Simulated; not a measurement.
All-electron atom: Np IV in [Rn] 5f3.75 7p0.25 (fractional occupations, a model configuration).

Calculated with a radial shooting solver on a logarithmic mesh with Libxc functionals: scalar-relativistic Kohn-Sham, BLYP, spin-polarised, spherical densities, finite nucleus; open shells are filled with parallel spins first (spin-orbit coupling, left out, can overturn this in heavy ions); Fermi nuclear charge, rms radius 5.7436 fm.

Energy parts (eV):
part                       energy
total                  -782277.48
kinetic                 922921.54
electron-nucleus      -1980479.21
Hartree                 288383.03
exchange-correlation    -13102.84

Orbitals (lengths in bohr, moments of r in powers of bohr):
| orbital | occ. | eigenvalue (eV) | <1/r> |
|---|---|---|---|
| 1s up | 1 | -119059.3 | 125.0 |
| 1s down | 1 | -119059.3 | 125.0 |
| 2s up | 1 | -22377.70 | 29.47 |
| 2s down | 1 | -22377.69 | 29.47 |
| 2p up | 3 | -18540.01 | 24.49 |
| 2p down | 3 | -18540.00 | 24.49 |
| 3s up | 1 | -5690.068 | 10.86 |
| 3s down | 1 | -5689.695 | 10.86 |
| 3p up | 3 | -4626.988 | 9.458 |
| 3p down | 3 | -4626.600 | 9.459 |
| 3d up | 5 | -3716.418 | 8.765 |
| 3d down | 5 | -3716.116 | 8.765 |
| 4s up | 1 | -1478.507 | 4.743 |
| 4s down | 1 | -1478.258 | 4.742 |
| 4p up | 3 | -1131.164 | 4.163 |
| 4p down | 3 | -1130.956 | 4.163 |
| 4d up | 5 | -785.8104 | 3.760 |
| 4d down | 5 | -785.5827 | 3.760 |
| 4f up | 7 | -421.7203 | 3.418 |
| 4f down | 7 | -421.3587 | 3.418 |
| 5s up | 1 | -350.7298 | 2.145 |
| 5s down | 1 | -349.4873 | 2.150 |
| 5p up | 3 | -242.7825 | 1.848 |
| 5p down | 3 | -241.1374 | 1.853 |
| 5d up | 5 | -130.2089 | 1.536 |
| 5d down | 5 | -128.1621 | 1.541 |
| 5f up | 3.75 | -29.3840 | 0.9956 |
| 5f down | 0 | -27.2857 | 0.9840 |
| 6s up | 1 | -75.1031 | 0.9269 |
| 6s down | 1 | -73.0198 | 0.9207 |
| 6p up | 3 | -48.4618 | 0.7465 |
| 6p down | 3 | -46.8537 | 0.7368 |
| 7p up | 0.25 | -17.1282 | 0.3222 |

The highest occupied level is 7p up at -17.128 eV. The configuration is held as typed, so some empty levels lie below it. Summed over all electrons, <r^2> = 54.95 bohr^2, which gives a Langevin (diamagnetic) susceptibility term of -43.5 x 10^-6 cm^3/mol.

The calculation behind this took 0.37 s of wall time on one thread (processor not recorded).
